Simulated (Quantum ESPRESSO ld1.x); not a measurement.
All-electron atom: U2+ in [Rn] 5f4.

All-electron calculation, Dirac Kohn-Sham, PBEsol, spin-unpolarised, spherical densities, point nucleus; open shells fill j = l - 1/2 first. Program: ld1.x of Quantum ESPRESSO 7.5.

Energy parts (eV):
total: -763970
kinetic: 937537
electron-nucleus: -1972878
Hartree: 284206
exchange-correlation: -12835

Orbitals (lengths in bohr, moments of r in powers of bohr; <r^-3> diverges for s and p1/2; r(90%) holds 90 % of the orbital's charge):
orbital  occ.  eigenvalue (eV)      <r>  r(90%)       <r^4>  <r^-3>
1s1/2       2          -115807  0.01364  0.0253   1.955e-07       -
2s1/2       2         -21634.1  0.05650  0.0894  0.00002655       -
2p1/2       2         -20857.2  0.04577  0.0775  0.00001521       -
2p3/2       4         -17029.2  0.05600  0.0910  0.00002873   35320
3s1/2       2         -5466.31   0.1471   0.217   0.0009450       -
3p1/2       2         -5114.25   0.1383   0.209   0.0008024       -
3p3/2       4         -4232.27   0.1567   0.235    0.001276    8758
3d3/2       4         -3676.58   0.1351   0.210   0.0008075    1559
3d5/2       6         -3497.70   0.1405   0.217   0.0009221    1200
4s1/2       2         -1398.27   0.3200   0.458     0.01921       -
4p1/2       2         -1239.92   0.3184   0.462     0.01959       -
4p3/2       4         -1009.91   0.3550   0.513     0.02989    2309
4d3/2       4         -758.249   0.3517   0.521     0.03140   385.4
4d5/2       6         -715.971   0.3627   0.537     0.03530   288.6
4f5/2       6         -385.161   0.3521   0.546     0.03781   71.14
4f7/2       8         -374.149   0.3576   0.554     0.04002   66.58
5s1/2       2         -316.905   0.6678   0.943      0.3493       -
5p1/2       2         -255.540   0.6953   0.990      0.4217       -
5p3/2       4         -201.152   0.7751    1.10      0.6520   543.3
5d3/2       4         -111.721   0.8711    1.27       1.131   74.41
5d5/2       6         -103.710   0.8999    1.31       1.292   54.87
5f5/2       4         -13.4505    1.529    2.53       20.19   5.282
5f7/2       0         -12.6865    1.583    2.64       23.74   4.750
6s1/2       2         -57.6767    1.489    2.12       8.836       -
6p1/2       2         -40.3316    1.671    2.41       14.63       -
6p3/2       4         -31.7974    1.910    2.76       25.08   81.58
6d3/2       0         -13.2514    2.797    4.20       131.4   5.782
6d5/2       0         -12.6416    2.910    4.37       153.2   4.155
7s1/2       0         -13.9689    3.606    5.13       300.0       -

The highest occupied level is 5f5/2 at -13.451 eV. The configuration is held as typed, so some empty levels lie below it. Summed over all electrons, <r^2> = 58.19 bohr^2, which gives a Langevin (diamagnetic) susceptibility term of -46.1 x 10^-6 cm^3/mol.

Cost: the run behind this took 1.7 s on one thread (processor not recorded).
